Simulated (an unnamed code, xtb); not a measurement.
One start relaxed at several levels (xtb for GFN2-xTB, else the unnamed code in def2-TZVP; correlated levels with the program's default frozen cores; the unnamed code runs restricted): [HOSi]+ (intended: SMILES [OH+]=[Si]), every atom displaced at random, sigma 0.30 A.

```xyz
3

O      0.0217     0.1958     0.3347
Si     0.2127     0.7044    -1.2687
H     -0.2345    -0.9002     0.9340
```
Charge +1, spin multiplicity 1.

Bonds are judged by distance (1.2 times the sum of covalent radii, 1.32 for bridging hydrogen, 1.5 where pieces are held stiffly; atoms across a flat four-ring of two O, N, S or halogen bridges, and doubly bridged s-block atoms, are not joined).

| level | first stationary point | lowering from it (kcal/mol) | final structure | point group | O–Si bonds (Å) | O–H bonds (Å) | lowest mode (cm⁻¹) | rough cost (core-s, shared machine) |
|---|---|---|---|---|---|---|---|---|
| GFN2-xTB | minimum | 0.0 | same bonds | C∞v | 1.529 | 0.969 | 498 | - |
| HF | minimum | 0.0 | same bonds | C∞v | 1.518 | 0.946 | 399 | 8 |
| MP2 | minimum | 0.0 | same bonds | C∞v | 1.543 | 0.969 | 407 | 30 |
| CCSD(T) | minimum | 0.0 | same bonds | C∞v | (withheld) | (withheld) | (withheld) | 100 |

Q: Estimate the withheld CCSD(T) entries.

A: 
- CCSD(T), O–Si bonds (Å): 1.542
- CCSD(T), O–H bonds (Å): 0.967
- CCSD(T), lowest mode (cm⁻¹): 393
